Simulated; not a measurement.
Ce II, configuration [Xe] 4f1 5d2.

Method: scalar-relativistic Kohn-Sham, PBE, spin-polarised, spherical densities, point nucleus; open shells are filled with parallel spins first (spin-orbit coupling, left out, can overturn this in heavy ions); computed with a radial shooting solver on a logarithmic mesh with Libxc functionals.

Energy parts (hartree):
| part | energy |
|---|---|
| total | -8860.2596 |
| kinetic | 9391.4732 |
| electron-nucleus | -21454.8303 |
| Hartree | 3412.2991 |
| exchange-correlation | -209.2015 |

Orbitals (lengths in bohr, moments of r in powers of bohr):
orbital  occ.  eigenvalue (hartree)   <1/r>      <r^4>
1s up       1             -1480.079   63.35  1.775e-06
1s down     1             -1480.079   63.35  1.775e-06
2s up       1             -237.0939   14.60  0.0002930
2s down     1             -237.0918   14.60  0.0002930
2p up       3             -212.3467   13.83  0.0002145
2p down     3             -212.3452   13.83  0.0002145
3s up       1             -51.16546   5.300    0.01191
3s down     1             -51.15563   5.301    0.01190
3p up       3             -43.29621   5.018    0.01245
3p down     3             -43.28630   5.019    0.01244
3d up       5             -32.12077   4.760    0.01034
3d down     5             -32.11223   4.760    0.01033
4s up       1             -10.47489   2.211     0.3049
4s down     1             -10.44540   2.211     0.3048
4p up       3              -7.90625   2.039     0.4001
4p down     3              -7.87670   2.040     0.3999
4d up       5              -4.20983   1.778     0.6713
4d down     5              -4.17988   1.779     0.6701
4f up       1              -0.35060   1.200      8.477
4f down     0              -0.31602   1.208      7.915
5s up       1              -1.64715  0.8672      10.10
5s down     1              -1.60747  0.8709      9.930
5p up       3              -1.01623  0.7360      19.60
5p down     3              -0.97152  0.7406      19.28
5d up       2              -0.28292  0.4620      159.1
5d down     0              -0.23296  0.4604      165.9
6s up       0              -0.29232  0.3116      512.0
6p up       0              -0.18516  0.2419       1350

The highest occupied level is 5d up at -7.699 eV. The configuration is held as typed, so some empty levels lie below it. The density falls to 0.001 e/bohr^3 at r = 4.35 bohr.

Time and hardware: the run behind this took 0.38 s of wall time on one thread (processor not recorded).
